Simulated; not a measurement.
Pulling on the O3–H4 bond in FGeHO (SMILES [OH][Ge][F]) (multiplicity 1 held, fragments rigid). Energies count from the point at 0.965 Å.
Geometry at that point (charge 0, multiplicity 1):
```xyz
4

Ge     0.10773    -0.04926     0.40773
F      0.24737     1.37145    -0.62470
O     -0.60849    -1.09652    -0.85745
H     -0.80593    -1.99453    -0.56556
```

R- and RO- levels are restricted; in cc, def2 and unpolarised 6-31G sets they are followed outwards from rest. U- levels take the lowest unrestricted solution at each point, which mixes spins at long bonds. Curves can end on different states.

Cores are frozen in the correlated methods. Filled d and f shells under p-block atoms count as core.

Programs: an electronic-structure code with Gaussian orbitals. Values without a source in brackets are computed.

**Question.** One of these levels gives 9.428 eV for the energy at R = 3.087 Å. Which?
A) U-MP2/cc-pVDZ
B) R-HF/cc-pVDZ
C) R-CCSD(T)/cc-pVDZ

**Answer.** B, R-HF/cc-pVDZ. The others give 5.148 (U-MP2/cc-pVDZ), 4.547 (R-CCSD(T)/cc-pVDZ). With the bond stretched this far, restricted coupled cluster fails: the triples correction overshoots and pulls R-CCSD(T) below U-CCSD(T), so 4.547 eV is not the bond's true energy.

Doubts at one or more of the structures used: a restricted determinant that unrestricted orbitals would lower (R-HF/cc-pVDZ, R-CCSD(T)/cc-pVDZ); a spin-contaminated determinant (U-MP2/cc-pVDZ); other coupled-cluster roots lie near (R-CCSD(T)/cc-pVDZ).
